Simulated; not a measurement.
Reactions of `CN[SiH](C)O`.

Gas-phase electronic energies from the program, PBE0-D4/def2-TZVP geometries. CCSD(T)/CBS is the MP2 limit (def2-TZVPP, def2-QZVPP) plus CCSD(T) − MP2 in def2-TZVPP, frozen cores. This one scheme is used for every species. Functionals use def2-TZVPP. No spin–orbit coupling; open shells (•) take unrestricted orbitals. For Br, Ge outer-core shells are correlated without core-valence functions, which leaves a few kJ/mol of doubt a bond. Scalar relativity is left out up to krypton. One conformer a species, not always the lowest.

```tsv
reaction	CCSD(T)/CBS(def2) (kJ/mol)
`CN[SiH](C)O` + `[OH][GeH2][OH]` → `C[SiH](O)[O][GeH2][OH]` + CH₃NH₂	?
`CN[SiH](C)O` + HBr → `C[SiH](O)Br` + CH₃NH₂	?
`CN[SiH](C)O` + `C[Si](O)(O)O` → `C[SiH](O)O[Si](C)(O)O` + CH₃NH₂	-63
`CN[SiH](C)O` → `C[SiH2]O` + `C=N`	195
`CN[SiH](C)O` → `CCO[SiH2]N`	?
`CN[SiH](C)O` → `[CH2]` (triplet) + `C[SiH](N)O`	396
`CN[SiH](C)O` → `CNC` + `O[SiH]`	330
`CN[SiH](C)O` → CH₃NH₂ + `C[Si]O`	254
`CN[SiH](C)O` + `OCS` → `COCS` + `C[SiH](N)O`	-10
`CN[SiH](C)O` → `C[NH]`• + `C[SiH]O`•	460
```

(1) Fill in the missing values. (Best estimate.)

Largest T1 diagnostic: 0.016, for `O[SiH]`.

Results:

(1) The calculation gave: `CN[SiH](C)O` + `[OH][GeH2][OH]` → `C[SiH](O)[O][GeH2][OH]` + CH₃NH₂: -70.7 kJ/mol; `CN[SiH](C)O` + HBr → `C[SiH](O)Br` + CH₃NH₂: -41.8 kJ/mol; `CN[SiH](C)O` → `CCO[SiH2]N`: +51.3 kJ/mol.

Wall-clock times of runs on species here (2 to 18 atoms): PBE0-D4/def2-TZVPP single point (20 runs), 0.3 to 5.5 s each on 2 to 4 threads, plus one NVIDIA H100 GPU for 2 of the runs; PBE0-D4/def2-TZVP vibrational analysis (16 runs), 1.9 s to 3.7 min each on 2 to 4 threads. They ran on various AMD EPYC, Arm Neoverse and Intel Xeon processors (where recorded). Some hosts and some GPUs were shared, so the times are rough. The program was a development build.
